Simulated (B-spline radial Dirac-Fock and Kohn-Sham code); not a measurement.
## Binding energies of Pr⁴⁺

System: the Pr⁴⁺ ion, [Xe] 4f1, inside a Watson sphere of charge -4 and radius 2 Å (a model of the Madelung potential; inside it an electron's potential energy is raised by 28.8 eV); nuclear rms radius 4.8919 fm (A = 141).

Method: relaxed Dirac-Fock hole states (ΔSCF) with Breit and QED corrections and a finite nucleus. Computed with a radial B-spline solver. Electron correlation is not included. Energies are counted from the vacuum level.

All terms are in eV, carry their sign (relaxation lowers the binding energy) and add up to the binding energy; ⟨r⟩ is the mean radius of the orbital in the initial state.

| subshell | −ε (Koopmans) | relaxation | Breit | self-energy | vacuum polarisation | binding energy | ⟨r⟩ (bohr) |
| --- | --- | --- | --- | --- | --- | --- | --- |
| K (1s) | 42251.9 | -69.87 | -109.04 | -66.02 | 10.01 | 42017.0 | 0.024 |
| L1 (2s) | 6926.6 | -37.09 | -10.93 | -8.56 | 1.21 | 6871.3 | 0.102 |
| L2 (2p1/2) | 6530.1 | -41.01 | -18.27 | 0.41 | -0.01 | 6471.2 | 0.086 |
| L3 (2p3/2) | 6046.5 | -39.23 | -11.80 | -0.36 | -0.06 | 5995.0 | 0.092 |
| M1 (3s) | 1561.8 | -16.19 | -1.69 | -1.83 | 0.25 | 1542.3 | 0.271 |
| M2 (3p1/2) | 1392.5 | -16.86 | -3.01 | 0.08 | 0.00 | 1372.7 | 0.261 |
| M3 (3p3/2) | 1294.5 | -16.12 | -1.74 | -0.06 | -0.02 | 1276.5 | 0.273 |
| M4 (3d3/2) | 1002.7 | -18.05 | -1.07 | 0.17 | -0.02 | 983.7 | 0.245 |
| M5 (3d5/2) | 981.9 | -17.75 | -0.56 | 0.11 | -0.02 | 963.7 | 0.248 |
| N1 (4s) | 349.7 | -5.48 | -0.29 | -0.41 | 0.06 | 343.6 | 0.619 |
| N2 (4p1/2) | 283.7 | -5.30 | -0.54 | 0.03 | 0.00 | 277.9 | 0.637 |
| N3 (4p3/2) | 262.1 | -4.98 | -0.26 | 0.00 | 0.00 | 256.9 | 0.662 |
| N4 (4d3/2) | 151.5 | -4.62 | -0.08 | 0.04 | 0.00 | 146.8 | 0.712 |
| N5 (4d5/2) | 147.6 | -4.51 | 0.02 | 0.03 | 0.00 | 143.1 | 0.721 |
| N6,7 (4f) | 30.39 | -3.02 | 0.13 | 0.03 | 0.00 | 27.52 | 0.911 |
| O1 (5s) | 63.04 | -0.71 | -0.04 | -0.07 | 0.01 | 62.22 | 1.445 |
| O2 (5p1/2) | 41.32 | -0.65 | -0.08 | 0.01 | 0.00 | 40.60 | 1.577 |
| O3 (5p3/2) | 37.64 | -0.58 | -0.03 | 0.00 | 0.00 | 37.03 | 1.639 |

For the deepest level, K (1s), the Breit terms make up -0.260 % of the binding energy, QED -0.133 % and orbital relaxation -0.166 %.
